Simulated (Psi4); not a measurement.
H5OSi2, charge +1, singlet, at a GFN2-xTB geometry (a state made from the parent by changing its charge), atoms displaced at random by about 0.08 Å a coordinate; B3LYP/STO-3G, gradient in Psi4.

Input for Psi4:
```
memory 2 GB

molecule mol {
1 1
Si    1.711279   -0.294164    0.255601
O     0.179939   -0.097622   -0.099878
Si   -1.686753    0.410832   -0.353790
H     2.024114   -1.639985   -0.197737
H     2.425144    0.715638    0.995173
H    -1.409924    1.831232   -0.567298
H    -1.951228   -0.626771   -1.298269
H    -2.143644    0.123579    0.988513
symmetry c1
no_reorient
no_com
}

set {
  basis sto-3g
  reference rks
}

gradient('b3lyp')
print_variables()
```

It wrote (shortened):

```
gradient() will perform analytic gradient computation.

   => Loading Basis Set <=

    Name: STO-3G
    Role: ORBITAL
    Keyword: BASIS

         ---------------------------------------------------------
                                   SCF
               by Justin Turney, Rob Parrish, Andy Simmonett
                          and Daniel G. A. Smith
                              RKS Reference
         ---------------------------------------------------------

  ==> Geometry <==

    Molecular point group: c1
    Full point group: C1

    Geometry (in Angstrom), charge = 1, multiplicity = 1:

       Center              X                  Y                   Z               Mass
    ------------   -----------------  -----------------  -----------------  -----------------
         SI           1.711279000000    -0.294164000000     0.255601000000    27.976926534650
         O            0.179939000000    -0.097622000000    -0.099878000000    15.994914619570
         SI          -1.686753000000     0.410832000000    -0.353790000000    27.976926534650
         H            2.024114000000    -1.639985000000    -0.197737000000     1.007825032230
         H            2.425144000000     0.715638000000     0.995173000000     1.007825032230
         H           -1.409924000000     1.831232000000    -0.567298000000     1.007825032230
         H           -1.951228000000    -0.626771000000    -1.298269000000     1.007825032230
         H           -2.143644000000     0.123579000000     0.988513000000     1.007825032230

  Running in c1 symmetry.

  Rotational constants: A =      1.60648  B =      0.08465  C =      0.08296 [cm^-1]
  Rotational constants: A =  48161.17729  B =   2537.82034  C =   2486.97280 [MHz]
  Nuclear repulsion =  141.830387522368909

  Charge       = 1
  Multiplicity = 1
  Electrons    = 40
  Nalpha       = 20
  Nbeta        = 20

  ==> Algorithm <==

  SCF Algorithm Type is DF.
  DIIS enabled.
  MOM disabled.
  Fractional occupation disabled.
  Guess Type is SAD.
  Energy threshold   = 1.00e-08
  Density threshold  = 1.00e-08
  Integral threshold = 1.00e-12

  ==> Primary Basis <==

  Basis Set: STO-3G
    Blend: STO-3G
    Number of shells: 18
    Number of basis functions: 28
    Number of Cartesian functions: 28
    Spherical Harmonics?: true
    Max angular momentum: 1

  ==> DFT Potential <==

   => LibXC <=

    Version 7.1.2
    S. Lehtola, C. Steigemann, M. J. T. Oliveira, and M. A. L. Marques,  SoftwareX 7, 1–5 (2018) (10.1016/j.softx.2017.11.002)

   => Composite Functional: B3LYP <=

    B3LYP Hyb-GGA Exchange-Correlation Functional

    P. J. Stephens, F. J. Devlin, C. F. Chabalowski, and M. J. Frisch,  J. Phys. Chem. 98, 11623 (1994) (10.1021/j100096a001)

    Deriv               =              1
    GGA                 =           TRUE
    Meta                =          FALSE

    Exchange Hybrid     =           TRUE
    MP2 Hybrid          =          FALSE

   => Exchange Functionals <=

    0.0800   Slater exchange
    0.7200         Becke 88

   => Exact (HF) Exchange <=

    0.2000               HF

   => Correlation Functionals <=

    0.1900   Vosko, Wilk & Nusair (VWN5_RPA)
    0.8100   Lee, Yang & Parr

   => LibXC Density Thresholds  <==

    XC_HYB_GGA_XC_B3LYP:  1.00E-15

   => Molecular Quadrature <=

    Radial Scheme          =       TREUTLER
    Pruning Scheme         =           NONE
    Nuclear Scheme         =       TREUTLER

    Blocking Scheme        =         OCTREE
    BS radius alpha        =              1
    Pruning alpha          =              1
    Radial Points          =             75
    Spherical Points       =            302
    Total Points           =         170622
    Total Blocks           =           1331
    Max Points             =            256
    Max Functions          =             27
    Weights Tolerance      =       1.00E-15

   => Loading Basis Set <=

    Name: (STO-3G AUX)
    Role: JKFIT
    Keyword: DF_BASIS_SCF

  ==> Integral Setup <==

[...]
  @DF-RKS Final Energy:  -649.23822228728011
    Total Energy =                       -649.2382222872799957
[...]
         O            0.179939000000    -0.097622000000    -0.099878000000    15.994914619570
         SI          -1.686753000000     0.410832000000    -0.353790000000    27.976926534650
         H            2.024114000000    -1.639985000000    -0.197737000000     1.007825032230
         H            2.425144000000     0.715638000000     0.995173000000     1.007825032230
         H           -1.409924000000     1.831232000000    -0.567298000000     1.007825032230
         H           -1.951228000000    -0.626771000000    -1.298269000000     1.007825032230
         H           -2.143644000000     0.123579000000     0.988513000000     1.007825032230

  Nuclear repulsion =  141.830387522368909

  ==> Basis Set <==

  Basis Set: STO-3G
    Blend: STO-3G
    Number of shells: 18
    Number of basis functions: 28
    Number of Cartesian functions: 28
    Spherical Harmonics?: true
    Max angular momentum: 1

  ==> DFJKGrad: Density-Fitted SCF Gradients <==

    Gradient:                    1
    J tasked:                  Yes
    K tasked:                  Yes
    wK tasked:                  No
    Integrals threads:           1
    Schwarz Cutoff:          1E-12
    Fitting Condition:       1E-10

   => Auxiliary Basis Set <=

  Basis Set: (STO-3G AUX)
    Blend: DEF2-UNIVERSAL-JKFIT
    Number of shells: 131
    Number of basis functions: 423
    Number of Cartesian functions: 503
    Spherical Harmonics?: true
    Max angular momentum: 4

  ==> DFT Potential <==

   => LibXC <=

    Version 7.1.2
    S. Lehtola, C. Steigemann, M. J. T. Oliveira, and M. A. L. Marques,  SoftwareX 7, 1–5 (2018) (10.1016/j.softx.2017.11.002)

   => Composite Functional: B3LYP <=

    B3LYP Hyb-GGA Exchange-Correlation Functional

    P. J. Stephens, F. J. Devlin, C. F. Chabalowski, and M. J. Frisch,  J. Phys. Chem. 98, 11623 (1994) (10.1021/j100096a001)

    Deriv               =              1
    GGA                 =           TRUE
    Meta                =          FALSE

    Exchange Hybrid     =           TRUE
    MP2 Hybrid          =          FALSE

   => Exchange Functionals <=

    0.0800   Slater exchange
    0.7200         Becke 88

   => Exact (HF) Exchange <=

    0.2000               HF

   => Correlation Functionals <=

    0.1900   Vosko, Wilk & Nusair (VWN5_RPA)
    0.8100   Lee, Yang & Parr

   => LibXC Density Thresholds  <==

    XC_HYB_GGA_XC_B3LYP:  1.00E-15

   => Molecular Quadrature <=

    Radial Scheme          =       TREUTLER
    Pruning Scheme         =           NONE
    Nuclear Scheme         =       TREUTLER

    Blocking Scheme        =         OCTREE
    BS radius alpha        =              1
    Pruning alpha          =              1
    Radial Points          =             75
    Spherical Points       =            302
    Total Points           =         170622
    Total Blocks           =           1331
    Max Points             =            256
    Max Functions          =             27
    Weights Tolerance      =       1.00E-15

  -Total Gradient:
     Atom            X                  Y                   Z
    ------   -----------------  -----------------  -----------------
       1        0.051587276639     0.007405341148     0.014619468268
       2        0.031472984249    -0.014253159166    -0.000636057756
       3       -0.088273696770     0.007848835483    -0.032660771377
       4       -0.016458618887    -0.001552920072    -0.003899344297
       5       -0.008579261148    -0.003003341919    -0.002879447642
       6        0.012566103826     0.006067629530     0.009635323368
       7        0.011357795344    -0.001502205747     0.014573977807
       8        0.006339505678    -0.001029384607     0.001271955423

  Variable Map:
  ----------------------------------------------------------------------------
[...]
  Array Variable Map:
  ----------------------------------------------------------------------------
[...]
[...]
```
